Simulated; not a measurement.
C7H9N can be A, `Cc1cccc(C)n1`, or B, `Cc1ccccc1N`.

Gas-phase electronic energies from the program, PBE0-D4/def2-TZVP geometries. CCSD(T)/CBS is the MP2 limit (def2-TZVPP, def2-QZVPP) plus CCSD(T) − MP2 in def2-TZVPP, frozen cores. DFT in def2-TZVPP. B3LYP here is the variant with VWN-RPA as its local correlation; programs differ in this. One conformer a species, not always the lowest.

Question: Which isomer does CCSD(T)/CBS put lower? Give the gap. (Best estimate.)

Answer: The calculation gave: B, by 2.8 kcal/mol.

Question: Give E(B) − E(A) in kcal/mol with HF/def2-TZVPP, CCSD/def2-TZVPP, r2SCAN-D4, PBE0-D4, BLYP-D4, B3LYP-D4, CCSD(T)/def2-TZVPP. (Estimate.)

Answer: Computed: HF/def2-TZVPP 0.8, CCSD/def2-TZVPP -1.7, r2SCAN-D4 -3.5, PBE0-D4 -3.6, BLYP-D4 -2.5, B3LYP-D4 -2.7, CCSD(T)/def2-TZVPP -1.7. The order is the other way round with HF/def2-TZVPP.

Largest T1 diagnostic: 0.012.

The D4 term adds −0.8 kcal/mol with B3LYP and −0.4 kcal/mol with PBE0; it sums over pairs of atoms, weighted by their polarisabilities, and B3LYP, whose exchange is more repulsive, gets the larger term. Leaving LDA and LC-ωPBE aside and taking each functional with its dispersion term where it has one, the values, not all of them listed here, spread over 2.2 kcal/mol, from r2SCAN0-D4 to ωB97X-V. LDA lies −3.4 kcal/mol from PBE without D4.

Wall-clock times of runs on species here (17 atoms): PBE0-D4/def2-TZVPP single point (2 runs), 5.5 to 6 s each; B3LYP-D4/def2-TZVPP single point (2 runs), 6 to 8 s each; MP2/def2-QZVPP single point (2 runs), 11 to 12 s each; CCSD(T)/def2-TZVPP single point (2 runs), 23 to 33 s each. They ran on one NVIDIA H100 GPU, with 2 threads of AMD EPYC 7R13. The hosts and some GPUs were shared, so the times are rough. The program was a development build.
